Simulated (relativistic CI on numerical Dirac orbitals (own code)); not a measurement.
## Cm3+ (5f7) in a crystal field

Calculated by Dirac-Coulomb-Breit CI, separate exchange-only KLI orbitals for each configuration, QED by a radiative potential, valence Slater integrals scaled by 0.75, one configuration in a parametric crystal field (own radial code).

Field parameters in Wybourne normalisation; cubic f-shell fields have B⁴₄ = √(5/14) B⁴₀ and B⁶₄ = −√(7/2) B⁶₀. The field is a parameter set, without covalency.

S and J are read from ⟨S²⟩ = S(S + 1) and ⟨J²⟩ = J(J + 1) of each level; they are not fictitious spins.

Oh, B40 = 6180, B60 = 1020 cm⁻¹, the lowest 10 levels:

```csv
E (cm⁻¹),Degeneracy,Irrep,S,J
0.0,2,Γ7,3.26,3.50
22.0,4,Γ8,3.27,3.50
38.6,2,Γ6,3.27,3.50
14865,2,Γ7,2.00,3.55
15562,4,Γ8,2.03,3.55
16494,2,Γ6,2.11,3.58
18533,2,Γ7,2.30,2.69
19103,4,Γ8,2.30,2.96
19665,2,Γ7,2.23,3.54
19943,4,Γ8,2.21,3.57
```

Principal g values of the ground doublet: 5.76, 5.76, 5.76.

D3h, B20 = 1460, B40 = -1830, B60 = 610, B66 = -320 cm⁻¹, the lowest 16 levels:

```csv
E (cm⁻¹),Degeneracy,S,J
0.0,2,3.27,3.50
30.3,2,3.27,3.50
40.5,2,3.27,3.50
44.3,2,3.27,3.50
15414,2,2.03,3.50
15957,2,2.03,3.50
15964,2,2.03,3.50
16033,2,2.05,3.50
19019,2,2.31,2.54
19358,2,2.32,2.53
19404,2,2.32,2.52
19901,2,2.21,3.52
20128,2,2.21,3.48
20178,2,2.22,3.50
20219,2,2.22,3.50
20974,2,2.13,4.49
```

Principal g values of the ground doublet: 0.11, 0.11, 13.46.

The next free-ion level lies 15831 cm⁻¹ above the lowest; the field splits the ground level into components whose J stays near 7/2 as long as their spread is small against that gap.

Levels of this model without a field, named by their leading LS term (the scale mimics covalency, so terms lie below those of the real free ion): ⁸S°7/2 0, ⁴D°7/2 15831, ⁶P°5/2 19273, ⁶I°7/2 20093, ⁶I°9/2 21320, ⁶P°3/2 21421, ⁶I°17/2 22794, ⁶I°11/2 23339 cm⁻¹.
